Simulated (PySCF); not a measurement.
Electron correlation in Po+ (polonium, charge +1)

[Xe] 4f14 5d10 6s2 6p3, high-spin 4S determinant. All numbers are calculated (PySCF 2.14, a scalar-relativistic core potential, in cc-pVTZ-PP with ECP60MDF (5s4p3d1f, 39 functions)). Frozen: 5s2 5p6 5d10; 5 electrons correlated.

MP2 pair energies summed by pair of shells (mhartree):

| pair | energy | share (%) |
| --- | --- | --- |
| 6s-6p | -33.15 | 65.3 |
| 6p-6p | -11.35 | 22.4 |
| 6s-6s | -6.23 | 12.3 |

Total MP2 correlation energy: -50.73 mhartree.

Same-spin part -14.27 and opposite-spin part -36.46 mhartree; SCS-MP2 scales them by 1/3 and 6/5 to -48.51 mhartree.

```csv
level,correlation energy (mhartree)
CCSD,-60.76
(T),-1.45
CCSD(T),-62.21
```

Diagnostics: T1 = 0.0032, D1 = 0.0073, largest double amplitude 0.043.

Question: Is a single reference adequate?

Answer: Yes, within this model without spin-orbit coupling: T1 lies below 0.03 and no double amplitude reaches 0.07.

Spin-orbit coupling is strong in this species, so the high-spin LS determinant is a model state.

Time and hardware: of two timed runs behind this, the shorter took 0.01 s of wall time and the longer 0.33 s, on one thread of Arm Neoverse V1. The hosts were shared with other jobs. Work shared with other runs, such as the integrals, isn't counted.
